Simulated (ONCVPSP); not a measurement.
Building the ONCV potential for Pb (Z = 82) (PBE, fully relativistic).

Input for ONCVPSP 4.0.1:

```
# ATOM AND REFERENCE CONFIGURATION
# atsym  z   nc   nv     iexc    psfile
  Pb 82.00   13    2        4      upf
#
#   n    l    f
    1    0    2.00
    2    0    2.00
    2    1    6.00
    3    0    2.00
    3    1    6.00
    3    2   10.00
    4    0    2.00
    4    1    6.00
    4    2   10.00
    4    3   14.00
    5    0    2.00
    5    1    6.00
    5    2   10.00
    6    0    2.00
    6    1    1.00
#
# PSEUDOPOTENTIAL AND OPTIMIZATION
# lmax
    2
#
#   l,   rc,      ep,       ncon, nbas, qcut
    0    1.60    0.00    4    7    3.30
    1    2.15    0.00    3    8    3.60
    2    2.05    0.44    5    9    5.30
#
# LOCAL POTENTIAL
# lloc, lpopt,  rc(5),   dvloc0
    4    5    1.00   -1.00
#
# VANDERBILT-KLEINMAN-BYLANDER PROJECTORs
# l, nproj, debl
    0    2    3.10
    1    2    1.20
    2    2    2.20
#
# MODEL CORE CHARGE
# icmod, fcfact, rcfact
    3    1.75    1.60
#
# LOG DERIVATIVE ANALYSIS
# epsh1, epsh2, depsh
   -2.00    5.00    0.02
#
# OUTPUT GRID
# rlmax, drl
    6.00    0.01
#
# TEST CONFIGURATIONS
# ncnf
    4
# nvcnf
#   n    l    f
    2
    6    0    2.00
    6    1    2.00
#
    2
    6    0    2.00
    6    1    0.00
#
    2
    6    0    1.00
    6    1    0.00
#
    2
    6    0    1.00
    6    1    2.00
#
```

Command:

```bash
oncvpspr.x < Pb.dat > Pb.out
```

The program printed (shortened: citation, most of the input echo, consistency checks and plot data are left out):

```
ONCVPSP  (Optimized Norm-Conservinng Vanderbilt PSeudopotential)
relativistic version 4.0.1

#   n    l    f        energy (Ha)
    1    0    2.00    -3.2335447D+03
    2    0    2.00    -5.7806557D+02
    2    1    6.00    -4.7458155D+02    -5.5506112D+02
    3    0    2.00    -1.3896021D+02
    3    1    6.00    -1.1064066D+02    -1.2859757D+02
    3    2   10.00    -8.9824551D+01    -9.3644702D+01
    4    0    2.00    -3.1677659D+01
    4    1    6.00    -2.2799874D+01    -2.7195241D+01
    4    2   10.00    -1.4689292D+01    -1.5509403D+01
    4    3   14.00    -5.0681499D+00    -5.2530228D+00
    5    0    2.00    -5.5644248D+00
    5    1    6.00    -3.2159363D+00    -4.0368127D+00
    5    2   10.00    -1.0204389D+00    -1.1157137D+00
    6    0    2.00    -7.0535193D-01
    6    1    1.00    -3.4451529D-01    -4.1253901D-01

Reference configufation results
  iterations    20
  all-electron total energy (Ha)   -2.09283180D+04

Begin loop to  construct optimized pseudo wave functions
and semi-local pseudopoentials for all angular momenta

   Wellstate for l =  0  n =  8 kap= -1
     eigenvalue =   2.3946
     asymptotic potential =   2.8946
     half-point radius =  3.3651

Calculating optimized projector #   1

 for l=   0

    Fraction of norm inside rc  0.177496
    Optimizing pswf for qcut=   3.30 a_B^-1,  ecut=   5.43 Ha

optimize: ERROR ps0norm > uunorm, code will stop
```

The run stopped because the continuity conditions at rc already need more norm inside rc than the all-electron wave has, so norm conservation cannot be met.

The run took about 0.32 s on one core of a shared server CPU.
